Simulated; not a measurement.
Values are calculated unless marked as measured or tabulated.
Yb, 70 electrons, occupied as [Xe] 4f14 6s1.75 6p0.25 (fractional occupations, a model configuration). Level of theory: scalar-relativistic Kohn-Sham, LDA (Slater exchange, Perdew-Wang correlation), spin-polarised, spherical densities, point nucleus; open shells are filled with parallel spins first (spin-orbit coupling, left out, can overturn this in heavy ions) (a radial shooting solver on a logarithmic mesh with Libxc functionals).

X-ray form factor f0, the Fourier transform of the density (f0(0) = 70):

sin(theta)/lambda (1/angstrom),f0 (electrons)
0.05,68.735
0.1,65.918
0.15,62.653
0.2,59.235
0.25,55.742
0.3,52.287
0.4,45.899
0.5,40.465
0.6,35.899
0.8,28.692
1,23.475
1.25,19.173
1.5,16.504
2,13.000

The run behind this needed 0.62 s of wall time on one thread (processor not recorded).
